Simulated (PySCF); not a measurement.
Point-charge models of AlMe2(trop) (`[CH3][Al]1([CH3])[O]c2cccccc2=[O]->1`) against its computed dipole.

Coordinates (PBE0-D3(BJ)/def2-SVP, Å) and charges (e) from the PBE0/pcSseg-1 (pcSseg-2 on Al) density (PySCF):

| atom | x | y | z | Mulliken | IAO | Hirshfeld | ESP-fitted |
| --- | --- | --- | --- | --- | --- | --- | --- |
| Al1 | 1.703 | 0.014 | 1.176 | +1.0140 | +1.1535 | +0.4930 | +1.2014 |
| C2 | 1.440 | -0.005 | 3.117 | -0.6861 | -0.8193 | -0.2909 | -0.9016 |
| H3 | 0.378 | 0.092 | 3.394 | +0.1214 | +0.1410 | +0.0227 | +0.1706 |
| H4 | 1.985 | 0.815 | 3.615 | +0.1238 | +0.1445 | +0.0260 | +0.1668 |
| H5 | 1.808 | -0.946 | 3.562 | +0.1239 | +0.1447 | +0.0262 | +0.1670 |
| C6 | 3.472 | 0.043 | 0.341 | -0.6865 | -0.8194 | -0.2903 | -0.8922 |
| H7 | 3.420 | -0.082 | -0.754 | +0.1226 | +0.1416 | +0.0234 | +0.1687 |
| H8 | 4.124 | -0.757 | 0.732 | +0.1239 | +0.1447 | +0.0262 | +0.1642 |
| H9 | 3.991 | 0.997 | 0.535 | +0.1241 | +0.1449 | +0.0265 | +0.1657 |
| O10 | 0.551 | 1.256 | 0.351 | -0.5667 | -0.5025 | -0.2111 | -0.5696 |
| C11 | -0.415 | 0.734 | -0.311 | +0.2834 | +0.2614 | +0.1165 | +0.4202 |
| C12 | -1.357 | 1.560 | -0.947 | -0.1309 | -0.1836 | -0.0477 | -0.3156 |
| C13 | -2.473 | 1.227 | -1.706 | -0.0422 | -0.1033 | -0.0151 | -0.0411 |
| C14 | -2.976 | -0.024 | -2.056 | -0.0930 | -0.1649 | -0.0464 | -0.2150 |
| C15 | -2.451 | -1.268 | -1.709 | -0.0419 | -0.1033 | -0.0151 | -0.0486 |
| C16 | -1.330 | -1.581 | -0.951 | -0.1312 | -0.1836 | -0.0477 | -0.3077 |
| C17 | -0.402 | -0.740 | -0.312 | +0.2833 | +0.2618 | +0.1167 | +0.4151 |
| O18 | 0.571 | -1.247 | 0.350 | -0.5662 | -0.5019 | -0.2107 | -0.5664 |
| H19 | -1.153 | 2.624 | -0.800 | +0.1303 | +0.1760 | +0.0588 | +0.1878 |
| H20 | -3.040 | 2.084 | -2.084 | +0.1237 | +0.1659 | +0.0620 | +0.1445 |
| H21 | -3.881 | -0.032 | -2.669 | +0.1164 | +0.1600 | +0.0557 | +0.1530 |
| H22 | -3.002 | -2.134 | -2.089 | +0.1236 | +0.1659 | +0.0621 | +0.1470 |
| H23 | -1.106 | -2.642 | -0.806 | +0.1303 | +0.1759 | +0.0588 | +0.1857 |

Form Σ q r in debye for every column and set it beside the full dipole.

The full density gives (-4.40, -0.03, -3.03) D, 5.34 D in size; dipole vectors point from the negative to the positive end.

```tsv
scheme	μx	μy	μz	size (D)	share of the full size (%)	angle to the full dipole (°)
Mulliken	-5.90	-0.04	-4.04	7.15	134	0
IAO	-5.31	-0.04	-3.65	6.44	121	0
Hirshfeld	-4.33	-0.04	-3.03	5.28	99	0
ESP-fitted	-4.39	-0.04	-3.03	5.34	100	0
```

Which set comes closest?

Length of the difference vector: ESP-fitted 0.01 D, Hirshfeld 0.07 D, IAO 1.10 D, Mulliken 1.81 D. Closest: ESP-fitted. The schemes that divide the density aren't constrained to reproduce the dipole.

What is left for the Hirshfeld atoms' own dipoles?

The Hirshfeld atoms' densities add up to the full density, so μ = Σ q r + Σ (atomic dipoles). The atomic dipoles sum to (-4.40, -0.03, -3.03) − (-4.33, -0.04, -3.03) = (-0.07, 0.01, 0.00) D, 0.07 D in size.

With the origin at the mean of the coordinates, (-0.006, 0.000, -0.001) Å, which are the largest single terms, by size, of the ESP-fitted dipole along the direction of the full one?

C6 +13.10, C2 +12.82, Al1 -11.97, C14 -3.73, H21 +3.46 D; all 23 atoms together +5.34 D. The single terms depend on the origin, their sum doesn't.

Give the size of the full dipole in other units.

5.34 D = 2.102 au = 1.112 e·Å = 17.82 × 10⁻³⁰ C·m.

One conformer (not necessarily the lowest) at the PBE0-D3(BJ)/def2-SVP geometry, without solvent, vibrations or thermal averaging.

The PBE0/pcSseg-1 Al:pcSseg-2 NMR shielding run behind this (23 atoms in its input) took 65 s (wall time) on 2 threads of Intel Xeon Platinum 8488C, with a peak memory of 2.6 GiB. The host was shared with other jobs.
